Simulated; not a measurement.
Reactions of CH$_{7}$AsSi (`C[AsH][SiH3]`).

Program: an electronic-structure code. Geometries: PBE0-D4/def2-TZVP. ΔE: electronic, gas phase. CCSD(T)/CBS adds triple-zeta CCSD(T) − MP2 to the extrapolated MP2 energy (def2 sets, frozen cores). This one scheme is used for every species, atoms too. Functionals use def2-TZVPP. No spin–orbit coupling; open shells (•) take unrestricted orbitals. Spin–orbit coupling would lower the free atoms: a little for C, Si. For As outer-core shells are correlated without core-valence functions, so the limit isn't a true one: a few kJ/mol of doubt a bond, and 10 to 20 or more in all where bonds break to atoms. Scalar relativity is left out up to krypton. Each species was taken in one conformer, which may not be the lowest. Close contacts that the SMILES don't draw, and that count in the energies: S···B 2.17 Å in `BC=S`.

```csv
reaction,r2SCAN-D4 (kcal/mol)
`C[AsH][SiH3]` + `[AlH3]` → `C[AsH][AlH2]` + SiH₄,-6.9
`C[AsH][SiH3]` → As• + C• + 7 H• + Si•,735.3
`C[AsH][SiH3]` + NH₃ → `N[AsH][SiH3]` + CH₄,1.5
`C[AsH][SiH3]` → `[SiH3][AsH2]` + `[CH2]` (triplet),100.5
`C[AsH][SiH3]` + `N[SiH3]` → `C[AsH]N[SiH3]` + SiH₄,11.7
`C[AsH][SiH3]` + `[SiH3]S` → `[SiH3]S[AsH][SiH3]` + CH₄,-15.5
`C[AsH][SiH3]` + `N[SiH2]OC[SiH3]` → `C[AsH]C[SiH3]` + `N[SiH2]O[SiH3]`,-37.5
`C[AsH][SiH3]` + `C[SiH3]` → `C[AsH]C[SiH3]` + SiH₄,14.1
`C[AsH][SiH3]` + `BC=S` → `B[SiH2][AsH]C` + `C=S`,14.4
`C[AsH][SiH3]` + CH₃OH → `CO[AsH][SiH3]` + CH₄,-1.8
```

Problem. Give the CCSD(T)/CBS values in the same order. (Best estimate.)

Solution. Computed: -6.8, 735.6, 2.5, 106.2, 10.5, -14.9, -40.0, 12.3, 10.8, -0.2 kcal/mol.

Largest T1 diagnostic: 0.021, for `BC=S`.

Wall-clock times of runs on species here (3 to 14 atoms): PBE0-D4/def2-TZVPP single point (22 runs), 0.25 to 8 s each; r2SCAN-D4/def2-TZVPP single point (22 runs), 0.6 to 9.6 s each; PBE0-D4/def2-TZVP relaxation (22 runs), 0.85 s to 2.6 min each; PBE0-D4/def2-TZVP vibrational analysis (19 runs), 1.7 s to 13 min each. They ran on 2 to 4 threads of various AMD EPYC, Arm Neoverse and Intel Xeon processors (where recorded). Some hosts were shared with other jobs. The program was a development build.
